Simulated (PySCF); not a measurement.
Al2(mu-NH2)2(H)4 (Al2H8N2), SMILES [NH2][AlH2].[AlH2][NH2] (of the two monomers; the molecule is their bridged dimer), neutral, multiplicity 1.

The structure is a stationary point at PBE0-D3(BJ)/def2-SVP. The isomer is the one that the SMILES or the coordinates give; other isomers of the formula were not compared.

Two levels are set side by side: PBE/def2-TZVP (PySCF) and B3LYP/def2-TZVP (PySCF). Same geometry, gas phase. Differences are taken from unrounded values.

```json
[
 {"quantity": "orbital gap (eV)", "B3LYP": "7.30"},
 {"quantity": "highest occupied level (eV)", "B3LYP": "-7.78"},
 {"quantity": "lowest empty level (eV)", "B3LYP": "-0.48"},
 {"quantity": "mean polarisability (bohr³)", "B3LYP": "68.6"}
]
```

Question: What does PBE give, and how far is it from B3LYP? (An estimate is asked for; the answer gives what the named calculation found.)

Answer: 
| quantity | PBE | PBE minus B3LYP |
|---|---|---|
| orbital gap (eV) | 5.67 | -1.62 |
| highest occupied level (eV) | -6.69 | 1.10 |
| lowest empty level (eV) | -1.01 | -0.53 |
| mean polarisability (bohr³) | 71.7 | 3.2 |

PBE's occupied levels lie high since its potential decays too fast outside the molecule; exact exchange lowers them and widens the gap. Loosely held outer electrons make PBE densities more polarisable. Differences between two approximate levels are no errors against the true value.

Rough cost on one machine, each run with all the roots and properties that it gave: B3LYP against PBE within a factor of 2.
